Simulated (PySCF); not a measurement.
## NMR parameters of In(H2O)Me3

In(H2O)Me3, C3H11InO, point group C1.

Bonds: In1-O2, In1-C5, In1-C9, In1-C13. O2 carries H3, H4; C5 carries H6, H7, H8; C9 carries H10, H11, H12; C13 carries H14, H15, H16.

GIAO calculations in PySCF 2.14.0 with density-fitted response routines on the PBE0-D3(BJ)/def2-SVP structure: isolated species, scalar relativity only through the core potential, equivalent atoms averaged; basis pcSseg-1 (def2-TZVP on In).

(1) Give the isotropic shieldings (ppm) with KT2, PBE0.

(2) And the chemical shifts, against references computed in the same way?

(3) Which part of the shielding of O2 depends on the functional?

## Answers

(1) 
| atoms | environment | KT2 | PBE0 |
| --- | --- | --- | --- |
| O2 | oxygen bonded to In, 2 H | 303.7 | 309.9 |
| C5/C9/C13 | carbon bonded to In, 3 H | 189.4 | 193.2 |
| H3/H4 | hydrogen on an oxygen bonded to In | 29.96 | 29.81 |
| H6/H7/H8/H10/H11/H12/H14/H15/H16 | hydrogen on a carbon bonded to In | 31.37 | 31.55 |
| HOMO–LUMO gap (eV) | – | 4.36 | 6.37 |

(2) 
| atoms | nucleus, reference | KT2 | PBE0 |
| --- | --- | --- | --- |
| O2 | $^{17}$O, H2O | 27.0 | 24.6 |
| C5/C9/C13 | $^{13}$C, TMS | -6.2 | -8.7 |
| H3/H4 | $^{1}$H, TMS | 1.22 | 1.46 |
| H6/H7/H8/H10/H11/H12/H14/H15/H16 | $^{1}$H, TMS | -0.19 | -0.28 |

(3) Diamagnetic: KT2 385, PBE0 387 ppm; paramagnetic: KT2 -82, PBE0 -77 ppm.

In is described by an effective core potential, so it has no shielding of its own here; spin–orbit effects on the atoms bonded to it, which can be large, are absent, and the values of these neighbours are rough. Experimental scales use liquid or dissolved standards, which lie at an offset from isolated H2O (liquid H2O: subtract about 36 ppm).

Wall times with 16 atoms in the input: PBE0/pcSseg-1 In:def2-TZVP NMR shielding, 22 s; KT2/pcSseg-1 In:def2-TZVP NMR shielding, 25 s. They ran on one thread of Arm Neoverse V2. This isn't a like-for-like benchmark. The hosts were shared with other jobs.
